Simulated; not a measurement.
Md IV, 98 electrons, occupied as [Hg] 5f12.5 6p5.5 (fractional occupations, a model configuration).

All-electron calculation, Dirac Kohn-Sham, PBE, spin-unpolarised, spherical densities, point nucleus; open shells fill j = l - 1/2 first. Program: a radial shooting solver on a logarithmic mesh with Libxc functionals.

Energy parts (hartree):
total: -35856.0789
kinetic: 46884.3550
electron-nucleus: -95250.3145
Hartree: 13081.8285
exchange-correlation: -571.9479

Orbitals (lengths in bohr, moments of r in powers of bohr):
| orbital | occ. | eigenvalue (hartree) | <1/r> | <r^2> |
|---|---|---|---|---|
| 1s1/2 | 2 | -5375.382 | 148.2 | 0.0001977 |
| 2s1/2 | 2 | -1042.169 | 38.27 | 0.002867 |
| 2p1/2 | 2 | -1007.122 | 38.06 | 0.001932 |
| 2p3/2 | 4 | -780.3717 | 25.41 | 0.003089 |
| 3s1/2 | 2 | -271.3003 | 13.71 | 0.01867 |
| 3p1/2 | 2 | -255.5205 | 13.57 | 0.01662 |
| 3p3/2 | 4 | -201.9944 | 10.21 | 0.02264 |
| 3d3/2 | 4 | -178.2663 | 10.11 | 0.01678 |
| 3d5/2 | 6 | -168.0888 | 9.508 | 0.01835 |
| 4s1/2 | 2 | -73.42893 | 5.869 | 0.08501 |
| 4p1/2 | 2 | -66.15818 | 5.742 | 0.08389 |
| 4p3/2 | 4 | -51.56218 | 4.593 | 0.1094 |
| 4d3/2 | 4 | -40.40549 | 4.421 | 0.1062 |
| 4d5/2 | 6 | -37.83599 | 4.209 | 0.1139 |
| 4f5/2 | 6 | -23.13383 | 3.973 | 0.1025 |
| 4f7/2 | 8 | -22.41584 | 3.894 | 0.1060 |
| 5s1/2 | 2 | -17.72010 | 2.665 | 0.3458 |
| 5p1/2 | 2 | -14.71685 | 2.547 | 0.3684 |
| 5p3/2 | 4 | -10.90667 | 2.105 | 0.4813 |
| 5d3/2 | 4 | -6.59296 | 1.885 | 0.5791 |
| 5d5/2 | 6 | -6.03287 | 1.799 | 0.6252 |
| 5f5/2 | 6 | -1.30339 | 1.291 | 1.287 |
| 5f7/2 | 6.5 | -1.22155 | 1.252 | 1.376 |
| 6s1/2 | 2 | -3.32746 | 1.109 | 1.663 |
| 6p1/2 | 2 | -2.42527 | 0.9872 | 2.051 |
| 6p3/2 | 3.5 | -1.82029 | 0.8014 | 2.901 |

The highest occupied level is 5f7/2 at -33.240 eV. Summed over all electrons, <r^2> = 47.38 bohr^2, which gives a Langevin (diamagnetic) susceptibility term of -37.5 x 10^-6 cm^3/mol.

Time and hardware: the calculation behind this took 0.22 s of wall time on one thread (processor not recorded).
